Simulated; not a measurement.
Input (r2SCANh/def2-TZVPD):

Input:
```yaml
crystal:
  periodic: [false, false, false]
  atoms:
    - {symbol: Si, position_ang: [-0.87920555, -0.78195471, 1.06171613]}
    - {symbol: H, position_ang: [-1.89911641, -1.21899959, 0.01694135]}
    - {symbol: Br, position_ang: [0.40594269, 0.34761045, -0.42517049]}
basis:
  gaussian:
    orbitals: def2-TZVPD
hamiltonian:
  xc: {name: r2SCANh}
output: {forces: true}
```

End of the output:

```
763 factors; their error is unknown
mean field: 0.37 GiB planned
mean field evaluation 1: about -77938.2545 eV, gradient 9.9e0 eV
mean field evaluation 2: about -77938.4282 eV, gradient 6.7e0 eV
mean field evaluation 4: about -77938.5754 eV, gradient 6.6e-1 eV
mean field evaluation 8: about -77938.6987 eV, gradient 1.7e-1 eV
mean field evaluation 16: about -77938.6987 eV, gradient 2.1e-5 eV
mean field -77938.69871891 eV, -2864.1943491725 hartree, gradient 2.1e-5 eV, S^2 0.000000; 0 other end points of the search recorded, 0 dependent functions left out
the calculation of the forces begins
reference -77938.69873037 eV, -2864.1943495937 hartree; 25, 25 occupied and 84, 84 virtual orbitals, 763 factors
Total energy: -77938.69873037 eV, -2864.1943495937 hartree
Atom 0 at    -0.879206    -0.781955     1.061716 Å, force     0.150203     0.129695    -0.162527 eV/Å
Atom 1 at    -1.899116    -1.219000     0.016941 Å, force     0.018211     0.013673    -0.009768 eV/Å
Atom 2 at     0.405943     0.347610    -0.425170 Å, force    -0.168414    -0.143368     0.172294 eV/Å
Dipole moment:    -0.159694    -0.121380     0.092838 e Å
```
